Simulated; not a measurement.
The numbers below are computed, except where a source is named.
Am10+, 85 electrons, occupied as [Hg] 5f3 6p2 (the NIST ground configuration). Level of theory: Dirac Kohn-Sham, PBEsol, spin-unpolarised, spherical densities, point nucleus; open shells are shared between the two j in proportion to 2j + 1 (a radial shooting solver on a logarithmic mesh with Libxc functionals).

Radial electron density D(r) = 4 pi r^2 rho(r):

```
   r/bohr * D(r) (the largest magnitude, 185, reaches the edge; | marks zero)
 0.001676 |              *
 0.002236 |                    *
 0.002982 |                          *
 0.003977 |                                 *
 0.005263 |                                       *
 0.007019 |                                           *
 0.009362 |                                           *
  0.01249 |                                        *
  0.01665 |                                      *
  0.02221 |                                        *
  0.02963 |                                                *
  0.03951 |                                                      *
   0.0527 |                                                 *
  0.07029 |                                            *
  0.09375 |                                                 *
    0.125 |                                                   *
   0.1668 |                                     *
   0.2224 |                                  *
   0.2967 |                                      *
   0.3957 |                       *
   0.5236 |             *
   0.6983 |           *
   0.9314 |      *
    1.242 |  *
    1.657 |*
     2.21 *
    2.947 *
    3.931 *
```

D(r) has 4 maxima, at r = 0.00824, 0.0402, 0.113, 0.276 bohr, and minima at 0.0172, 0.0709, 0.199 bohr, inside which lie 2.08, 10.88, 30.23 electrons.

Cost: the calculation behind this took 0.23 s of wall time on one thread (processor not recorded).
